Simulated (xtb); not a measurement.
Relaxation of F3H5Si3 (intended: SMILES F[SiH2][SiH](F)[SiH2]F; positions of Si3 and F6 exchanged). Method: GFN2-xTB (xtb 6.7.1).

```bash
xtb start.xyz --gfn 2 --chrg 0 --uhf 0 --ohess vtight --cycles 600 --iterations 500
```

```xyz
11

F      0.670763    -2.151513     2.326438
Si    -0.322362    -1.173194     1.377992
Si    -1.202274     2.310698    -0.378247
F      2.055289     0.871718     0.668520
Si    -0.407652     1.203950    -1.371545
F      0.919771    -0.088294    -0.126316
H     -1.013637    -0.196672     2.232592
H     -1.313934    -2.005486     0.680841
H      1.610433    -1.059604    -0.987333
H      0.402100     1.925815    -2.363996
H     -1.398377     0.362702    -2.058971
```

Output:

```
   -------------------------------------------------
          |                Calculation Setup                |
           -------------------------------------------------

          program call               : xtb start.xyz --gfn 2 --chrg 0 --uhf 0 --ohess vtight --cycles 600 --iterations 500
          coordinate file            : start.xyz


molecular fragmentation (1/2 indicates fragments):
11121112212
# atoms in fragment 1/2:     7     4
 fragment masses (1/2) :      124.27       22.02
CMA distance (Bohr)    :   3.742
constraining FC (au)   :  0.0500

           -------------------------------------------------
          |                 G F N 2 - x T B                 |
           -------------------------------------------------

        Reference                      10.1021/acs.jctc.8b01176
      * Hamiltonian:
        H0-scaling (s, p, d)           1.850000    2.230000    2.230000
        zeta-weighting                 0.500000
      * Dispersion:
        s8                             2.700000
        a1                             0.520000
        a2                             5.000000
        s9                             5.000000
      * Repulsion:
        kExp                           1.500000    1.000000
        rExp                           1.000000
      * Coulomb:
        alpha                          2.000000
        third order                    shell-resolved
        anisotropic                    true
        a3                             3.000000
        a5                             4.000000
        cn-shift                       1.200000
        cn-exp                         4.000000
        max-rad                        5.000000


          ...................................................
          :                      SETUP                      :
          :.................................................:
          :  # basis functions                  47          :
          :  # atomic orbitals                  44          :
          :  # shells                           20          :
          :  # electrons                        38          :
          :  max. iterations                   500          :
          :  Hamiltonian                  GFN2-xTB          :
          :  restarted?                      false          :
          :  GBSA solvation                  false          :
          :  PC potential                    false          :
          :  electronic temp.          300.0000000     K    :
          :  accuracy                    1.0000000          :
          :  -> integral cutoff          0.2500000E+02      :
          :  -> integral neglect         0.1000000E-07      :
          :  -> SCF convergence          0.1000000E-05 Eh   :
          :  -> wf. convergence          0.1000000E-03 e    :
          :  Broyden damping             0.4000000          :
          :  net charge                          0          :
          :  unpaired electrons                  0          :
          ...................................................

 iter      E             dE          RMSdq      gap      omega  full diag
   1    -21.4501042 -0.214501E+02  0.119E+01    0.38       0.0  T
   2    -20.5194334  0.930671E+00  0.128E+01    0.46       1.0  T
   3    -21.5377503 -0.101832E+01  0.799E+00    0.48       1.0  T
   4    -21.5801879 -0.424376E-01  0.602E+00    0.54       1.0  T
   5    -21.6666499 -0.864620E-01  0.336E+00    0.34       1.0  T
   6    -21.5249309  0.141719E+00  0.469E+00    0.18       1.0  T
   7    -21.6712869 -0.146356E+00  0.307E+00    0.14       1.0  T
   8    -21.5309284  0.140358E+00  0.416E+00    0.14       1.0  T
   9    -21.6535736 -0.122645E+00  0.393E+00    0.07       1.0  T
  10    -21.7047411 -0.511675E-01  0.202E+00    0.27       1.0  T
  11    -21.7147586 -0.100175E-01  0.176E+00    0.24       1.0  T
  12    -21.7252235 -0.104649E-01  0.127E+00    0.18       1.0  T
  13    -21.7313956 -0.617208E-02  0.405E-01    0.15       1.0  T
  14    -21.7308130  0.582579E-03  0.342E-01    0.14       1.0  T
  15    -21.7306223  0.190663E-03  0.358E-01    0.15       1.0  T
  16    -21.7319192 -0.129687E-02  0.458E-02    0.14       1.0  T
  17    -21.7318607  0.585070E-04  0.798E-02    0.14       1.0  T
  18    -21.7318754 -0.147064E-04  0.683E-02    0.15       1.0  T
  19    -21.7319243 -0.488562E-04  0.237E-02    0.14       1.3  T
  20    -21.7319289 -0.462583E-05  0.135E-02    0.14       2.2  T
  21    -21.7319305 -0.155829E-05  0.688E-03    0.14       4.4  T
  22    -21.7319311 -0.615207E-06  0.181E-03    0.14      16.7  T
  23    -21.7319311 -0.135876E-07  0.126E-03    0.14      23.9  T
  24    -21.7319311 -0.599022E-08  0.369E-04    0.14      81.7  T
  25    -21.7319311 -0.682657E-09  0.107E-04    0.14     282.9  T

   *** convergence criteria satisfied after 25 iterations ***

         #    Occupation            Energy/Eh            Energy/eV
      -------------------------------------------------------------
[...]
Writing topology from bond orders to xtbtopo.mol

molecular dipole:
                 x           y           z       tot (Debye)
 q only:       -0.698       0.237       1.089
   full:       -0.381      -0.205       0.851       2.426
molecular quadrupole (traceless):
                xx          xy          yy          xz          yz          zz
 q only:       -5.299      -2.486       4.166      -4.317      -3.060       1.133
  q+dip:       -5.852      -0.910       3.797      -4.897      -4.340       2.056
   full:       -6.121       0.328       5.191      -3.113      -6.197       0.930

           -------------------------------------------------
          |                Geometry Summary                 |
           -------------------------------------------------

      molecular mass/u    :      146.2914094
   center of mass at/Å    :        0.0084058       0.1496877       0.3211317
  moments of inertia/u·Å² :        0.2148936E+03   0.4915114E+03   0.5622085E+03
Molecule has no symmetry elements
It seems to be the C1 point group
rotational constants/cm⁻¹ :        0.7844641E-01   0.3429754E-01   0.2998466E-01

 * 8 selected distances

     #   Z          #   Z                                           value/Å
     1   9 F        2  14 Si                                      1.5945810
     3  14 Si       5  14 Si                                      2.2961772 (max)
     2  14 Si       6   9 F                                       1.5962674
     2  14 Si       7   1 H                                       1.4396069 (min)
     2  14 Si       8   1 H                                       1.4453150
     5  14 Si       9   1 H                                       1.4724686
     5  14 Si      10   1 H                                       1.4791544
     5  14 Si      11   1 H                                       1.4733154

 * 3 distinct bonds (by element types)

   Z      Z             #   av. dist./Å        max./Å        min./Å
   1 H   14 Si          5     1.4619721     1.4791544     1.4396069
   9 F   14 Si          2     1.5954242     1.5962674     1.5945810
  14 Si  14 Si          1     2.2961772     2.2961772     2.2961772

           -------------------------------------------------
          |               Frequency Printout                |
           -------------------------------------------------
 projected vibrational frequencies (cm⁻¹)
eigval :       -0.00    -0.00     0.00     0.00     0.00     0.00
eigval :       19.55    44.02    54.09    75.45    80.07   102.35
eigval :      111.97   158.67   240.50   351.58   369.19   498.19
eigval :      532.57   549.49   681.27   718.71   758.57   797.07
eigval :      820.65   831.78   856.11   882.71  2110.98  2158.35
eigval :     2176.68  2416.87  2468.52
 reduced masses (amu)
   1: 22.94   2: 22.29   3: 22.98   4: 22.24   5: 23.76   6: 23.38   7: 20.11   8: 20.89
   9: 19.40  10: 19.38  11:  7.32  12: 21.70  13: 18.43  14: 18.74  15: 20.45  16:  4.34
  17:  8.76  18: 24.99  19:  2.04  20:  6.30  21: 22.30  22:  2.88  23:  2.27  24:  3.15
  25:  2.09  26: 21.26  27:  2.41  28: 22.84  29:  1.89  30:  2.03  31:  1.58  32:  2.02
  33:  1.71
 IR intensities (km·mol⁻¹)
   1:  0.17   2:  0.24   3:  0.20   4:  0.13   5:  0.42   6:  0.02   7:  2.09   8:  0.29
   9:  2.21  10:  0.46  11:  1.65  12:  0.64  13: 17.61  14: 14.58  15: 42.44  16: 53.16
  17: 36.51  18:  2.89  19:  5.38  20:200.17  21:175.36  22:124.61  23:105.99  24:724.16
  25:140.45  26:185.74  27: 94.50  28:291.36  29:405.02  30:424.35  31:161.39  32:322.48
  33:120.35
 Raman intensities (Ä⁴*amu⁻¹)
   1:  0.00   2:  0.00   3:  0.00   4:  0.00   5:  0.00   6:  0.00   7:  0.00   8:  0.00
   9:  0.00  10:  0.00  11:  0.00  12:  0.00  13:  0.00  14:  0.00  15:  0.00  16:  0.00
  17:  0.00  18:  0.00  19:  0.00  20:  0.00  21:  0.00  22:  0.00  23:  0.00  24:  0.00
  25:  0.00  26:  0.00  27:  0.00  28:  0.00  29:  0.00  30:  0.00  31:  0.00  32:  0.00
  33:  0.00
 output can be read by thermo (or use thermo option).
 writing <g98.out> molden fake output.
 recommended (thermochemical) frequency scaling factor: 1.0
           -------------------------------------------------
          |             Thermodynamic Functions             |
           -------------------------------------------------

c1  symmetry found (for desy threshold:  0.10E+00) used in thermo

          ...................................................
          :                      SETUP                      :
          :.................................................:
          :  # frequencies                          27      :
          :  # imaginary freq.                       0      :
          :  linear?                             false      :
          :  only rotor calc.                    false      :
          :  symmetry                               c1      :
          :  rotational number                       1      :
          :  scaling factor                  1.0000000      :
          :  rotor cutoff                   50.0000000 cm⁻¹ :
          :  imag. cutoff                  -20.0000000 cm⁻¹ :
          :.................................................:

    mode    ω/cm⁻¹     T·S(HO)/kcal·mol⁻¹    T·S(FR)/kcal·mol⁻¹   T·S(vib)
   ------------------------------------------------------------------------
       1     19.55    -1.99155 (  2.28%)    -1.33418 ( 97.72%)    -1.34918
       2     44.02    -1.51140 ( 37.54%)    -1.09399 ( 62.46%)    -1.25068
       3     54.09    -1.38999 ( 57.79%)    -1.03305 ( 42.21%)    -1.23934
       4     75.45    -1.19433 ( 83.83%)    -0.93450 ( 16.17%)    -1.15233
       5     80.07    -1.15952 ( 86.80%)    -0.91689 ( 13.20%)    -1.12750
       6    102.35    -1.01642 ( 94.61%)    -0.84422 (  5.39%)    -1.00714
       7    111.97    -0.96434 ( 96.18%)    -0.81760 (  3.82%)    -0.95873
       8    158.67    -0.76493 ( 99.02%)    -0.71438 (  0.98%)    -0.76444
       9    240.50    -0.53642 ( 99.81%)    -0.59119 (  0.19%)    -0.53652
   ------------------------------------------------------------------------

   temp. (K)  partition function   enthalpy   heat capacity  entropy
                                   cal/mol     cal/K/mol   cal/K/mol   J/K/mol
 298.15  VIB  0.981E+05             5445.934     27.090     37.273
         ROT  0.589E+06              888.752      2.981     29.383
         INT  0.577E+11             6334.686     30.071     66.656
         TR   0.171E+28             1481.254      4.968     40.833
         TOT                        7815.9399    35.0392   107.4895   449.7361

       T/K    H(0)-H(T)+PV         H(T)/Eh          T*S/Eh         G(T)/Eh
   ------------------------------------------------------------------------
    298.15    0.124555E-01    0.599917E-01    0.510717E-01    0.891997E-02
   ------------------------------------------------------------------------

         :::::::::::::::::::::::::::::::::::::::::::::::::::::
         ::                  THERMODYNAMIC                  ::
         :::::::::::::::::::::::::::::::::::::::::::::::::::::
         :: total free energy         -22.072578462578 Eh   ::
         ::.................................................::
         :: total energy              -22.081498429869 Eh   ::
         :: zero point energy           0.047536204235 Eh   ::
         :: G(RRHO) w/o ZPVE           -0.038616236945 Eh   ::
         :: G(RRHO) contrib.            0.008919967290 Eh   ::
         :::::::::::::::::::::::::::::::::::::::::::::::::::::

optimized geometry written to: xtbopt.xyz


           -------------------------------------------------
          | TOTAL ENERGY              -22.081498429869 Eh   |
          | TOTAL ENTHALPY            -22.021506732550 Eh   |
          | TOTAL FREE ENERGY         -22.072578462578 Eh   |
          | GRADIENT NORM               0.000646504782 Eh/α |
          | HOMO-LUMO GAP               1.871938957823 eV   |
           -------------------------------------------------
```

The relaxation did not recover the intended trisilane: it ended as two fragments, SiH2F2 and the silylene FSi–SiH3, and the final energy, frequencies and thermochemistry belong to this complex. xtb reports convergence, but the final gradient norm is 0.00065 Eh/bohr, larger than vtight asks for.
